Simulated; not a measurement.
Reactions of `B[SiH2][B](O)[AlH2]`.

Gas-phase electronic energies from the program, PBE0-D4/def2-TZVP geometries. CBS: MP2 limit from def2 TZ/QZ plus the TZ coupled-cluster correction, frozen cores. This one scheme is used for every species. DFT in def2-TZVPP. B3LYP here is the variant with VWN-RPA as its local correlation; programs differ in this. For Br outer-core shells are correlated without core-valence functions, which leaves a few kJ/mol of doubt a bond. Scalar relativity is left out up to krypton. Each species was taken in one conformer, which may not be the lowest. Close contacts that the SMILES don't draw, and that count in the energies: Cl···Al 2.60 Å in `O[B]([AlH2])CCl`.

| reaction | CCSD(T)/CBS(def2) (kcal/mol) |
| --- | --- |
| `B[SiH2][B](O)[AlH2]` + `N[SiH2]F` → `B[SiH2]N[SiH2]F` + `O[BH][AlH2]` | ? |
| `B[SiH2][B](O)[AlH2]` + `ClCBr` → `B[SiH2]Br` + `O[B]([AlH2])CCl` | -50.2 |
| `B[SiH2][B](O)[AlH2]` + `[SiH3][SiH2]CCl` → `B[SiH2][SiH2][SiH3]` + `O[B]([AlH2])CCl` | ? |
| `B[SiH2][B](O)[AlH2]` → `BOB[SiH2][AlH2]` | -44.3 |
| `B[SiH2][B](O)[AlH2]` + `N=C(N)O` → `N/C(O)=[N]\[AlH2]` + `B[SiH2]BO` | -36.9 |
| `B[SiH2][B](O)[AlH2]` + `N[SiH2]F` → `B[SiH2][SiH](N)F` + `O[BH][AlH2]` | -4.4 |
| `B[SiH2][B](O)[AlH2]` + `C=N` → `O[BH][AlH2]` + `B[SiH2]N=C` | -12.1 |
| `B[SiH2][B](O)[AlH2]` + `COCCCl` → `B[SiH2]COC` + `O[B]([AlH2])CCl` | -13.9 |
| `B[SiH2][B](O)[AlH2]` + `O[SiH2]O` → `O[SiH2][O][AlH2]` + `B[SiH2]BO` | ? |
| `B[SiH2][B](O)[AlH2]` + H–F → `B[SiH2]F` + `O[BH][AlH2]` | -34.0 |

Question: Fill in the missing values. (An estimate is asked.)

Answer: The calculation gave: `B[SiH2][B](O)[AlH2]` + `N[SiH2]F` → `B[SiH2]N[SiH2]F` + `O[BH][AlH2]`: -15.2 kcal/mol; `B[SiH2][B](O)[AlH2]` + `[SiH3][SiH2]CCl` → `B[SiH2][SiH2][SiH3]` + `O[B]([AlH2])CCl`: -18.7 kcal/mol; `B[SiH2][B](O)[AlH2]` + `O[SiH2]O` → `O[SiH2][O][AlH2]` + `B[SiH2]BO`: -49.5 kcal/mol.

Largest T1 diagnostic: 0.020, for `B[SiH2][B](O)[AlH2]`.

Wall times of runs on species here (2 to 14 atoms): PBE0-D4/def2-TZVPP single point (22 runs), 0.15 to 5.5 s each; PBE0-D4/def2-TZVP relaxation (22 runs), 0.76 s to 2.9 min each; CCSD(T)/def2-TZVPP single point (22 runs), 0.25 s to 4.7 min each; PBE0-D4/def2-TZVP vibrational analysis (16 runs), 1.2 s to 4.3 min each. They ran on 2 to 4 threads of various AMD EPYC, Arm Neoverse and Intel Xeon processors (where recorded). Some hosts were shared, so the times are rough. The program was a development build.
